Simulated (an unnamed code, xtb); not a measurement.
Ligand exchange: BH(CH3)Cl + GeH3(SH) → BH(CH3)(SH) + GeH3Cl

Species: BH(CH3)Cl, singlet; GeH3(SH), singlet; BH(CH3)(SH), singlet; GeH3Cl (chlorogermane) `[Cl][GeH3]`, singlet. The partners trade Cl for SH: B–Cl and Ge–SH bonds give way to B–SH and Ge–Cl.

Shapes, held fixed at every level: PBE0-D4/def2-TZVP. Flexible molecules stand in one conformer, not always the lowest. Programs: unnamed code, xtb 6.7.1, xtb 6.7.1 later snapshot. The zero-point and thermal change to 298 K, harmonic and unscaled (PBE0-D4/def2-TZVP), is +2.1 kJ/mol.

Question: Estimate ΔH(298 K) of this reaction.

Answer: The highest level, CCSD(T)/def2-TZVPP, gives ΔH(298 K) = -19.8 kJ/mol; the levels span -21.2 to +89.2. They disagree on the sign: 1 of 9 are positive. GFN0-xTB strays far from the other rows. The column of differences is taken from that level and isn't an error. No measured value is set beside it here. Relativity is left out for Ge. Outer-core shells of Ge are correlated, in sets that cover them unevenly. Core time is wall time times threads, on shared x86 and Arm servers, and rough.

```csv
level,kind,ΔH(298 K) (kJ/mol),less CCSD(T)/def2-TZVPP,core time (sum over the molecules)
GFN0-xTB,semi-empirical,+89.2,+109.0,–
PBE0-D4/def2-TZVPP,global hybrid,-20.9,-1.1,13 s
r2SCAN0-D4/def2-TZVPP,global hybrid,-21.2,-1.4,23 s
wB97M-V/def2-TZVPP,range-separated hybrid,-20.3,-0.5,50 s
B2PLYP/def2-TZVPP,double hybrid,-21.0,-1.2,21 s
MP2/def2-TZVPP,perturbation theory,-19.6,+0.2,–
CCSD(T)/def2-SVP,coupled cluster or CI,-20.0,-0.2,8.4 s
CCSD/def2-TZVPP,coupled cluster or CI,-19.7,+0.1,–
CCSD(T)/def2-TZVPP,coupled cluster or CI,-19.8,0.0,1.8 min
```

Run times, on various Arm Neoverse and Intel Xeon processors (where recorded): PBE0-D4/def2-TZVP vibrational analysis in the unnamed code (4 runs, 5 to 8 atoms), 14 to 62 s each on 2 threads. The times give a sense of scale, and aren't a controlled comparison. Some hosts were shared, and the unnamed code was a development build.
